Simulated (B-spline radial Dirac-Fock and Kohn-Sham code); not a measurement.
**The L3-M45M45 Auger spectrum of Bk²⁺**

System: berkelium as Bk²⁺, [Rn] 5f9, inside a Watson sphere of charge -2 and radius 2.7 Å (a model of the Madelung potential; inside it an electron's potential energy is raised by 10.7 eV).

These are calculated numbers from a radial atomic solver; the model is Dirac-Fock energy differences between relaxed states, corrected for Breit and QED terms. The two-hole levels come from diagonalising the Coulomb interaction among the jj configurations; intensities are independent-particle Coulomb rates. Kinetic energies are from the vacuum level. Correlation and solid-state effects are left out. Open outer shells are spectators and are not coupled to the holes.

| kinetic energy (eV) | J | leading jj holes (weight) | leading LS term (weight) | intensity (%) |
| --- | --- | --- | --- | --- |
| 10579.9 | 0 | M4M4 (1.00) | ³P0 (0.55) | 0.5 |
| 10612.3 | 2 | M4M4 (1.00) | ³F2 (0.64) | 2.7 |
| 10826.6 | 4 | M4M5 (1.00) | ¹G4 (0.83) | 47.2 |
| 10827.7 | 1 | M4M5 (1.00) | ³P1 (1.00) | 0.5 |
| 10833.8 | 2 | M4M5 (1.00) | ³P2 (0.51) | 6.1 |
| 10847.1 | 3 | M4M5 (1.00) | ³F3 (1.00) | 8.0 |
| 11031.2 | 0 | M5M5 (1.00) | ¹S0 (0.55) | 1.5 |
| 11058.9 | 2 | M5M5 (1.00) | ¹D2 (0.49) | 7.8 |
| 11070.5 | 4 | M5M5 (1.00) | ³F4 (0.83) | 25.8 |

The strongest line, by its leading LS label ¹G4, lies at 10826.6 eV. The mean weight of the leading component is 1.00 in jj and 0.71 in LS coupling, so jj labels describe these levels better.
